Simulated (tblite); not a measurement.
C₄H₁₁BGeO.
SMILES with atom numbers: `[BH2:1]/[CH:2]=[CH:3]\[C@@H:4]([CH3:5])[O:6][GeH3:7]` (hydrogens: H8, H9 on B1; H10 on C2; H11 on C3; H12 on C4; H13, H14, H15 on C5; H16, H17, H18 on Ge7)

Computed with GFN2-xTB (tblite), gas phase: L-BFGS steps from a force-field or distance-geometry start until the largest atomic force falls under 0.01 eV/Å.

Geometry at step 16:
```
atom  x, y, z in Å
B1     -1.5946    1.8047    0.5804
C2     -1.8942    0.7811   -0.5379
C3     -1.2032   -0.3224   -0.8254
C4      0.0159   -0.7104   -0.0420
C5      0.1530   -2.2230    0.1126
O6      1.1769   -0.2038   -0.6960
Ge7     2.2864    0.8863    0.0803
H8     -1.5387    1.5367    1.7232
H9     -1.4932    2.9358    0.2858
H10    -2.7155    1.0330   -1.2060
H11    -1.4212   -0.9226   -1.6968
H12    -0.0809   -0.2534    0.9501
H13     0.7139   -2.6179   -0.7309
H14     0.7067   -2.4615    1.0201
H15    -0.8265   -2.6976    0.1483
H16     3.2424    1.1900   -1.0231
H17     2.9671    0.2126    1.2438
H18     1.4969    2.0388    0.6018
```

Problem. Give the atomic forces at this geometry.

Solution. 
```tsv
atom	Fx (eV/Å)	Fy (eV/Å)	Fz (eV/Å)
B1	-0.088	0.080	0.051
C2	-0.013	0.079	0.050
C3	0.080	0.151	-0.008
C4	-0.042	-0.134	0.084
C5	0.048	-0.115	-0.014
O6	0.006	0.011	-0.042
Ge7	0.102	-0.098	-0.034
H8	0.030	-0.113	-0.130
H9	-0.005	-0.037	-0.039
H10	0.055	0.005	-0.012
H11	-0.025	-0.110	0.001
H12	-0.010	0.053	0.079
H13	-0.083	-0.016	-0.074
H14	-0.049	-0.004	-0.040
H15	0.074	0.039	0.060
H16	-0.073	0.020	0.031
H17	0.020	-0.031	0.004
H18	-0.027	0.220	0.033
```

The largest, 0.22 eV/Å, acts on H18; the rms over all components is 0.070 eV/Å. The forces sum to zero within rounding, as they must for an isolated molecule in no field.

Problem. Give the force on H18 in Eh/bohr and in nN.

Solution. 0.224 eV/Å ÷ 51.422 = 0.00436 Eh/bohr, and 0.224 eV/Å × 1.602 = 0.36 nN.

Problem. How far is this geometry from the end of the optimisation?

Solution. 0.110 eV above it, and 0.505 Å rms away after alignment. The bonds farthest from their final lengths, with half the difference of the two atoms' forces along the bond (positive lengthens):

```
   bond  now (Å)  final (Å)  force along bond (eV/Å)
Ge7–H18    1.491      1.504                    +0.17
  C2=C3    1.333      1.339                     0.00
  B1–C2    1.545      1.540                    -0.01
 C3–H11    1.080      1.084                    +0.08
  B1–H9    1.173      1.170                    -0.04
  B1–H8    1.175      1.172                    -0.06
```

The angle farthest from its final value is C4–O6–Ge7, 122.5° against 127.1°.

The cost below is that of the whole relaxation. On Arm Neoverse V1, one thread, no GPU (shared host), this took 1.1 s of wall time.
